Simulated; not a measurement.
The numbers below are computed, except where a source is named.
Species: Ac2+. Configuration: [Rn] 7s1. Code: a radial shooting solver on a logarithmic mesh with Libxc functionals. Model: scalar-relativistic Kohn-Sham, LDA (Slater exchange, VWN5 correlation), spin-polarised, spherical densities, finite nucleus; open shells are filled with parallel spins first (spin-orbit coupling, left out, can overturn this in heavy ions); Fermi nuclear charge, rms radius 5.6697 fm; hard spherical wall at 2 bohr.

Normalised radial functions P(r) = r R(r), r in bohr:

| r | 6d up | 6d down | 7s up |
|---|---|---|---|
| 0.0006395 | 0.0000 | 0.0000 | 0.0757 |
| 0.0007268 | 0.0000 | 0.0000 | 0.0827 |
| 0.0008327 | 0.0000 | 0.0000 | 0.0908 |
| 0.0009464 | 0.0000 | 0.0000 | 0.0989 |
| 0.001076 | 0.0000 | 0.0000 | 0.1075 |
| 0.001223 | 0.0000 | 0.0000 | 0.1166 |
| 0.001401 | 0.0001 | 0.0001 | 0.1268 |
| 0.001592 | 0.0001 | 0.0001 | 0.1368 |
| 0.001809 | 0.0001 | 0.0001 | 0.1471 |
| 0.002056 | 0.0001 | 0.0001 | 0.1576 |
| 0.002337 | 0.0002 | 0.0002 | 0.1681 |
| 0.002678 | 0.0003 | 0.0003 | 0.1790 |
| 0.003043 | 0.0004 | 0.0004 | 0.1888 |
| 0.003459 | 0.0005 | 0.0005 | 0.1978 |
| 0.003931 | 0.0008 | 0.0008 | 0.2054 |
| 0.004504 | 0.0011 | 0.0011 | 0.2115 |
| 0.005119 | 0.0015 | 0.0015 | 0.2147 |
| 0.005818 | 0.0022 | 0.0022 | 0.2147 |
| 0.006612 | 0.0030 | 0.0030 | 0.2107 |
| 0.007515 | 0.0042 | 0.0042 | 0.2018 |
| 0.00861 | 0.0059 | 0.0059 | 0.1859 |
| 0.009786 | 0.0082 | 0.0082 | 0.1641 |
| 0.01112 | 0.0114 | 0.0114 | 0.1349 |
| 0.01264 | 0.0157 | 0.0157 | 0.0977 |
| 0.01448 | 0.0219 | 0.0219 | 0.0494 |
| 0.01646 | 0.0298 | 0.0298 | -0.0038 |
| 0.01871 | 0.0402 | 0.0402 | -0.0630 |
| 0.02126 | 0.0539 | 0.0539 | -0.1258 |
| 0.02416 | 0.0715 | 0.0715 | -0.1886 |
| 0.02769 | 0.0955 | 0.0955 | -0.2495 |
| 0.03147 | 0.1237 | 0.1238 | -0.2948 |
| 0.03576 | 0.1580 | 0.1580 | -0.3211 |
| 0.04065 | 0.1983 | 0.1984 | -0.3208 |
| 0.04657 | 0.2471 | 0.2472 | -0.2845 |
| 0.05293 | 0.2967 | 0.2968 | -0.2124 |
| 0.06015 | 0.3465 | 0.3467 | -0.1046 |
| 0.06837 | 0.3916 | 0.3918 | 0.0313 |
| 0.0777 | 0.4248 | 0.4251 | 0.1802 |
| 0.08902 | 0.4377 | 0.4379 | 0.3271 |
| 0.1012 | 0.4187 | 0.4189 | 0.4251 |
| 0.115 | 0.3611 | 0.3612 | 0.4550 |
| 0.1307 | 0.2595 | 0.2596 | 0.3957 |
| 0.1497 | 0.1045 | 0.1045 | 0.2294 |
| 0.1702 | -0.0758 | -0.0759 | -0.0049 |
| 0.1934 | -0.2691 | -0.2693 | -0.2690 |
| 0.2198 | -0.4462 | -0.4465 | -0.4976 |
| 0.2499 | -0.5723 | -0.5726 | -0.6196 |
| 0.2863 | -0.6129 | -0.6132 | -0.5714 |
| 0.3253 | -0.5385 | -0.5387 | -0.3428 |
| 0.3698 | -0.3499 | -0.3499 | 0.0223 |
| 0.4203 | -0.0661 | -0.0659 | 0.4293 |
| 0.4815 | 0.2909 | 0.2914 | 0.7633 |
| 0.5472 | 0.6124 | 0.6131 | 0.8531 |
| 0.622 | 0.8459 | 0.8465 | 0.6501 |
| 0.7069 | 0.9246 | 0.9250 | 0.1767 |
| 0.8034 | 0.8047 | 0.8045 | -0.4289 |
| 0.9205 | 0.4538 | 0.4526 | -0.9536 |
| 1.046 | -0.0397 | -0.0416 | -1.0615 |
| 1.189 | -0.5877 | -0.5899 | -0.6366 |
| 1.351 | -1.0325 | -1.0341 | 0.2117 |
| 1.548 | -1.1729 | -1.1721 | 1.0427 |
| 1.76 | -0.8158 | -0.8140 | 1.0351 |
| 2 | 0.0000 | 0.0000 | 0.0000 |

6d up (empty): eigenvalue 114.03 eV, 3 radial nodes at r = 0.162, 0.431, 1.04 bohr, <r> = 1.22 bohr, 90 % of the charge inside 1.71 bohr. 6d down (empty): eigenvalue 114.58 eV, 3 radial nodes at r = 0.162, 0.431, 1.04 bohr, <r> = 1.22 bohr, 90 % of the charge inside 1.71 bohr. 7s up: eigenvalue 229.33 eV, 6 radial nodes at r = 0.0163, 0.0665, 0.170, 0.367, 0.735, 1.31 bohr, <r> = 1.21 bohr, 90 % of the charge inside 1.76 bohr.

Cost: the calculation behind this took 0.38 s of wall time on one thread (processor not recorded).
